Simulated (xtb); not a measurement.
xtb input:

```bash
xtb mol.xyz --gfn 2 --ohess tight --chrg -1 --uhf 1
```
mol.xyz:
```
3

Se     0.00439519     0.68972007     0.00908362
H     -1.02450522    -0.31829012    -0.01257048
H      1.01274862    -0.33697163    -0.03230283
```

Problem. Which total energy does the run end on?

Solution. -4.34908 Eh (GFN2-xTB). The H2Se radical anion does not keep its starting shape: one Se–H bond stretches far during the optimisation, so this is the energy of an HSe⁻···H complex.
